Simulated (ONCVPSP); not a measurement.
How hard is this Ra (Z = 88) ONCV potential?

- Element: Ra (Z = 88)
- Generator: ONCVPSP 4.0.1
- Type: optimised norm-conserving Vanderbilt (ONCV)
- Functional: PBE
- Relativity: scalar-relativistic
- Frozen core: [Xe] 4f14 5d10
- Valence charge: 10
- Reference configuration: 6s2 6p6 (charge +2)
- Partial waves: 6s: rc 2.35 bohr, ncon 3, nbas 6, qcut 4.3 1/bohr, 2 projectors, debl 2.5 Ha; 6p: rc 2.35 bohr, ncon 4, nbas 8, qcut 3.8 1/bohr, 2 projectors, debl 0.8 Ha; d scattering state at 0.03 Ha: rc 2.10 bohr, ncon 4, nbas 9, qcut 4.9 1/bohr, 1 projector
- Local potential: polynomial inside 1.40 bohr (lpopt 5, dvloc0 6 Ha)
- Core correction: none

In the p channel the program set the typed energies aside and used -1.053, 0.250 Ha. In the d channel the program set the typed energies aside and used 0.050 Ha.

**Question.** For each optimised wave give the share of its norm inside rc, the residual kinetic energy above qcut (Ha) and the cutoffs (Ha) for errors of 10, 1, 0.1 and 0.01 mHa per electron.

**Answer.**

```json
{"wave": "6s", "norm inside rc": "0.893", "residual KE": "5.5e-05", "10 mHa": "5.4", "1 mHa": "7.2", "0.1 mHa": "9.2", "0.01 mHa": "20.6"}
{"wave": "s projector 2", "norm inside rc": "0.115", "residual KE": "2.7e-04", "10 mHa": "6.3", "1 mHa": "8.2", "0.1 mHa": "13.9", "0.01 mHa": "25.5"}
{"wave": "6p", "norm inside rc": "0.700", "residual KE": "1.1e-03", "10 mHa": "2.9", "1 mHa": "7.6", "0.1 mHa": "32.9", "0.01 mHa": "39.3"}
{"wave": "p projector 2", "norm inside rc": "0.070", "residual KE": "1.1e-03", "10 mHa": "2.9", "1 mHa": "7.3", "0.1 mHa": "15.7", "0.01 mHa": "37.5"}
{"wave": "d projector 1", "norm inside rc": "0.106", "residual KE": "5.7e-05", "10 mHa": "2.6", "1 mHa": "4.0", "0.1 mHa": "8.1", "0.01 mHa": "62.7"}
```

The occupied waves need 7.6 Ha and 33 Ha for 1 and 0.1 mHa. Note: no bound ghost flagged but for a GHOST(-) flag that falls on a real empty level of the atom; GHOST(+) flagged for s at 20.7 eV, p at 85.3 eV. 1 of 4 tests not solved or not reliable.

Timing: the ONCVPSP run behind this needed 4 s (wall time) on one thread (processor not recorded).
